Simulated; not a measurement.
Db4+, 101 electrons, occupied as [Rn] 5f14 6d1. All-electron calculation, scalar-relativistic Kohn-Sham, r2SCAN, spin-unpolarised, spherical densities, finite nucleus; meta-GGA in the generalised Kohn-Sham scheme; Fermi nuclear charge, rms radius 5.96 fm (estimated from 0.836 A^(1/3) + 0.57 fm). Program: a radial shooting solver on a logarithmic mesh with Libxc functionals.

Unscreened Slater integrals over Kohn-Sham orbitals (eV).

F0(6d,6d): 12.669
F2(6d,6d): 6.8546
F4(6d,6d): 4.6166
F0(6d,5f): 15.620
F2(6d,5f): 4.8855
F4(6d,5f): 2.5064
G1(6d,5f): 2.1051
G3(6d,5f): 1.7531
G5(6d,5f): 1.3731
F0(6d,6p): 14.452
F2(6d,6p): 7.1397
G1(6d,6p): 7.9781
G3(6d,6p): 5.0398
F0(6d,6s): 15.174
G2(6d,6s): 3.8409
F0(5f,5f): 27.721
F2(5f,5f): 13.923
F4(5f,5f): 9.1748
F6(5f,5f): 6.7723
F0(5f,6p): 20.529
F2(5f,6p): 8.5820
G2(5f,6p): 4.8257
G4(5f,6p): 3.6935
F0(5f,6s): 24.010
G3(5f,6s): 6.8504
F0(6p,6p): 17.734
F2(6p,6p): 9.7525
F0(6p,6s): 19.427
G1(6p,6s): 11.754
F0(6s,6s): 22.029

Derived for the open shells (J is the average intra-shell exchange parameter used in DFT+U). 6d: Racah B = F2/49 - 5 F4/441 = 0.08755 eV, C = 35 F4/441 = 0.3664 eV, C/B = 4.19, F4/F2 = 0.674, J = (F2 + F4)/14 = 0.8194 eV.

Timing: the run behind this needed 0.22 s of wall time on one thread (processor not recorded).
